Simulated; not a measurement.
`FC[CH2][GeH3]` → `[CH2]F`• + `[CH2][GeH3]`•  (homolysis of the C–C bond)

Computed with an electronic-structure code on PBE0-D4/def2-TZVP structures; ΔE is electronic, products minus reactants. CBS: MP2 limit from def2 TZ/QZ plus the TZ coupled-cluster correction, frozen cores. This one scheme is used for every species. Functionals use def2-TZVPP. Open shells (•) are unrestricted, without spin–orbit coupling. For Ge outer-core shells are correlated without core-valence functions, which leaves a few kJ/mol of doubt a bond. Scalar relativity is left out up to krypton. One conformer a species, not always the lowest.

```json
{"species": "`FC[CH2][GeH3]`", "ωB97X-V energy (Eh)": "-2257.08712"}
{"species": "`[CH2]F`•", "ωB97X-V energy (Eh)": "-139.08317"}
{"species": "`[CH2][GeH3]`•", "ωB97X-V energy (Eh)": "-2117.85021"}
```

Q: Work out ΔE.

A: ΔE = (-139.08317) + (-2117.85021) − (-2257.08712) = 0.15374 Eh = +403.6 kJ/mol. CCSD(T)/CBS gives +407.4 kJ/mol.

Largest T1 diagnostic among the species: 0.015.

At CCSD(T), def2-SVP lies −9.1 kJ/mol from the extrapolated value and def2-TZVPP −10.1 kJ/mol. From BLYP to BHLYP (50 % exact exchange), in def2-TZVPP and without D4, ΔE moves by +5.1 kJ/mol. The D4 term adds +11.9 kJ/mol with B3LYP and +6.4 kJ/mol with PBE0; it sums over pairs of atoms, weighted by their polarisabilities, and B3LYP, whose exchange is more repulsive, gets the larger term.

B3LYP here is the variant with VWN-RPA as its local correlation; programs differ in this.

Wall times of runs on species here (4 to 11 atoms): PBE0-D4/def2-TZVPP single point (3 runs), 0.75 to 2.6 s each; wB97X-V/def2-TZVPP single point (3 runs), 2.3 to 9 s each; PBE0-D4/def2-TZVP relaxation (3 runs), 4.9 to 23 s each; CCSD(T)/def2-TZVPP single point (3 runs), 2.9 s to 2 min each. They ran on 2 to 4 threads of AMD EPYC 7B13 (where recorded). Some hosts were shared, and the program was a development build.
